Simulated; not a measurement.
Reactions of `[NH2][Al]([F])[SiH3]`.

Calculated with an electronic-structure code (gas phase, PBE0-D4/def2-TZVP geometries, no zero-point term in ΔE). CBS: MP2 limit from def2 TZ/QZ plus the TZ coupled-cluster correction, frozen cores. This one scheme is used for every species. Functionals use def2-TZVPP. B3LYP here is the variant with VWN-RPA as its local correlation; programs differ in this. One conformer a species, not always the lowest.

| reaction | B3LYP-D4 (kcal/mol) | ωB97X-V (kcal/mol) | CCSD/CBS(def2) (kcal/mol) | B2PLYP (kcal/mol) | CCSD(T)/CBS(def2) (kcal/mol) |
| --- | --- | --- | --- | --- | --- |
| `[NH2][Al]([F])[SiH3]` + `C[SiH3]` → `[NH2][Al]([SiH3])[CH2][SiH3]` + H–F | 43.3 | 43.1 | 42.8 | 45.0 | 41.6 |
| `[NH2][Al]([F])[SiH3]` + `CS[SiH3]` → `C[S][Al]([F])[SiH3]` + `N[SiH3]` | 0.4 | 0.5 | 0.3 | 0.5 | 0.2 |
| `[NH2][Al]([F])[SiH3]` + CH₃SH → `C[S][Al]([NH2])[F]` + SiH₄ | -22.1 | -21.7 | -22.4 | -22.5 | -22.5 |
| `[NH2][Al]([F])[SiH3]` + `N=C(N)[SiH2]N` → `N=C([SiH3])[SiH2]N` + `[NH2][Al]([NH2])[F]` | -13.0 | -12.1 | -16.3 | -14.1 | -15.8 |

Largest T1 diagnostic: 0.013, for `N=C(N)[SiH2]N`.

Wall times of runs on species here: PBE0-D4/def2-TZVP relaxation (13 runs), 0.76 s to 1.8 min each. They ran on 2 to 4 threads of various AMD EPYC, Arm Neoverse and Intel Xeon processors (where recorded), plus one NVIDIA H100 GPU for one of the runs. Some shared hosts and GPUs; development build.
